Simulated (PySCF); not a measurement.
# Computed properties of Al2(mu-Cl)2(F)4 (Al2Cl2F4), SMILES [Cl][Al]([F])[F].[Al]([F])([Cl])[F] (of the two monomers; the molecule is their bridged dimer), neutral, multiplicity 1

Al2(mu-Cl)2(F)4 (Al2Cl2F4), SMILES [F][Al]([F])[Cl].[F][Al]([F])[Cl] (of the two monomers; the molecule is their bridged dimer), neutral, multiplicity 1. Geometry: B3LYP-D3(BJ)/def2-SVP. The isomer is the one that the SMILES or the coordinates give; other isomers of the formula were not compared. Other conformers were not sampled. All values are computed for the isolated molecule unless a solvent is named; none is compared with measurement here.

**Structure.** The optimised structure has D2h symmetry. All 18 harmonic modes at B3LYP-D3(BJ)/def2-SVP (PySCF) are real, so it is a minimum.

**Vibrations.** The strongest infrared lines (harmonic, unscaled, degenerate partners summed) lie at 466 cm⁻¹ (284 km/mol, Al 69 %, Cl 28 %), 786 cm⁻¹ (266 km/mol, F 72 %, Al 28 %), 985 cm⁻¹ (225 km/mol, Al 53 %, F 47 %). The softest mode is at 30 cm⁻¹ and the zero-point energy is 9.6 kcal/mol.

**Electronic structure.** HF/def2-TZVP (PySCF) places the frontier levels at -14.63 and 2.00 eV, a gap of 16.63 eV, and gives a dipole moment of 0.00 D.

**Excitations.** TDA-CAM-B3LYP/def2-SVPD (PySCF) has S1 at 8.58 eV (144 nm, f = 0.000, dark); the most intense of the 10 singlets computed lies at 9.29 eV (f = 0.21). T1 (TDA) is at 8.24 eV, 0.34 eV under S1. No vertical singlet excitation falls in the visible range (under 3.1 eV).

**NMR.** GIAO shifts at KT2/pcSseg-1 (PySCF) (non-relativistic, atoms alike by connectivity averaged): ¹⁹F at -203.1 ppm against CFCl3. Without spin–orbit terms, shifts of atoms bonded to Cl or Br come out too high.
